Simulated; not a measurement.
The gradient vanishes at this geometry of LaH3.

```xyz
4

La     0.0004     0.0000     0.0000
H      2.1761     0.0000     0.0000
H     -1.0882     1.8839     0.0000
H     -1.0882    -1.8839     0.0000
```
Charge 0, spin multiplicity 1.

A frequency calculation with Hartree-Fock/def2-TZVP with def2 ECPs, restricted as run follows. What does it show?

First-order saddle, 180i cm⁻¹. Modes (cm⁻¹): 180i, 549, 549, 1323, 1323, 1413. The lowest imaginary mode moves mainly H2, H3, H4. Stepping along it and relaxing lowers the energy by 1.78 kJ/mol: the bonds are kept, in a shape that is pyramidal, angles summing to 347° (that point against this one: another conformation or arrangement), and the point group is then C3v (minimum). Spin–orbit coupling is left out, which matters for heavy atoms.
